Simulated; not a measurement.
The numbers below are computed, except where a source is named.
Task: Am4+, 91 electrons, occupied as [Rn] 5f5. Level of theory: scalar-relativistic Kohn-Sham, r2SCAN, spin-polarised, spherical densities, finite nucleus; open shells are filled with parallel spins first (spin-orbit coupling, left out, can overturn this in heavy ions); meta-GGA in the generalised Kohn-Sham scheme; Fermi nuclear charge, rms radius 5.9048 fm (a radial shooting solver on a logarithmic mesh with Libxc functionals). Some entries of the table are withheld. Estimate them.

orbital  occ.  eigenvalue (hartree)  <r> (bohr)  r(max) (bohr)
1s down     1             -4615.081     0.01301       0.007661
1s up       1             -4615.081     0.01301       0.007661
2s down     1             -876.3813     0.05458        0.04594
2s up       1             -876.3809     0.05458        0.04594
2p down     3             -720.3109     0.05131        0.03961
2p up       3             -720.3109     0.05131        0.03961
3s up       1             -225.3739      0.1408         0.1302
3s down     1             -225.3417      0.1408         0.1302
3p up       3             -182.2357      0.1458         0.1338
3p down     3             -182.2019      0.1458         0.1338
3d up       5             -146.4493      0.1329         0.1097
3d down     5             -146.4237      0.1329         0.1097
4s up       1             -60.03000      0.3039         0.2896
4s down     1             -60.01501      0.3040         0.2896
4p up       3             -45.90487      0.3284         0.3107
4p down     3             -45.89531      0.3284         0.3108
4d up       5             -32.22897      0.3403         0.3136
4d down     5             -32.21695      0.3403         0.3137
4f up       7             -18.00062      0.3339         0.2713
4f down     7             -17.97413      0.3338         0.2714
5s up       1             -14.83154      0.6287         0.5985
5s down     1             -14.73898      0.6265         0.5970
5p up       3             -10.42124      0.7075         0.6654
5p down     3             -10.29156      0.7046         0.6633
5d up       5              -5.86919      0.8213         0.7461
5d down     5              -5.70939      0.8187         0.7435
6s up       1              -3.48121       1.349          1.252
6s down     1              -3.35296       1.369          1.260
6p up       3              -2.34295         (1)          1.478
6p down     3              -2.25513         (2)          1.493
5f up       5              -1.69466         (3)         0.9336
5f down     0              -1.53544         (4)         0.9329
6d up       0              -1.24561       2.185          1.927
6d down     0              -1.18256       2.209          1.949
7s up       0              -1.13736       2.898            (5)
7s down     0              -1.07594       2.937            (6)

Result: 
(1) 6p up <r> (bohr): 1.617
(2) 6p down <r> (bohr): 1.645
(3) 5f up <r> (bohr): 1.173
(4) 5f down <r> (bohr): 1.196
(5) 7s up r(max) (bohr): 2.730
(6) 7s down r(max) (bohr): 2.730

The run behind this took 0.3 s of wall time on one thread of Arm Neoverse V2. The host was shared with other jobs, which can slow a run.
